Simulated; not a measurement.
Match the barriers

Saddle point of CH$_{3}$ClF$_{3}$Si, doublet (CF₃ ([F][C]([F])[F]) + SiH₃Cl ([SiH3][Cl]) → CHF₃ ([F][CH]([F])[F]) + SiH₂Cl ([SiH2][Cl]); bonds formed: H1–C4; bonds broken: H1–Si2), PBE0-D4/def2-TZVP structure:

```
9
angstrom
H -0.0068 0.0323 0.0980
Si 0.6493 -1.4280 0.0710
Cl 0.7658 -2.0169 -1.8896
C -0.6747 1.5085 0.0701
F -1.8679 1.4193 -0.4842
F -0.7771 1.9447 1.3121
F 0.1019 2.3080 -0.6345
H 2.0163 -1.3830 0.6441
H -0.2069 -2.3848 0.8130
```

Program: an electronic-structure code. Basis: def2-TZVPP, with def2-QZVPP for the basis limit. Cores are frozen in the correlated methods; orbitals are unrestricted. B3LYP uses VWN-RPA correlation. Extrapolation: Hartree–Fock as exp(−7.88 √X), correlation as X^−2.97. Four methods, as single points on the PBE0-D4 structures, gave these electronic barriers from the start structure: 1.33, 5.14, 8.72, 17.98 kcal/mol.

**Question.** The methods were, in alphabetical order, B3LYP-D4, BHLYP-D4, HF, PBE-D4. Which gave which? (Judge from chemistry; the calculation decides.)

**Answer.** Computed: PBE-D4 1.33; B3LYP-D4 5.14; BHLYP-D4 8.72; HF 17.98 kcal/mol. For comparison, CCSD(T) at an estimated basis limit (MP2 extrapolated from triple and quadruple zeta, plus CCSD(T) − MP2 in triple zeta) gives 8.40 kcal/mol.

No T1 diagnostic of these runs exceeds 0.015. ⟨S²⟩ of the unrestricted Hartree–Fock references: 0.75 to 0.77 (a pure state has 0.75). The end structure is not quite a true minimum (one mode of 51i cm⁻¹).

Radical steps of this kind take place in plasma deposition and etching.

Labels in which every atom is bracketed show which atoms are joined, not bond orders.

For scale, one of the runs: CCSD(T)/def2-TZVPP, 250 basis functions (an equivalent command: `dft run in.yaml --threads 2 --backend cuda`). The run took 12 s on 2 CPU threads and a share of one NVIDIA H100 (shared host), with 0.88 GiB of host memory at its peak.
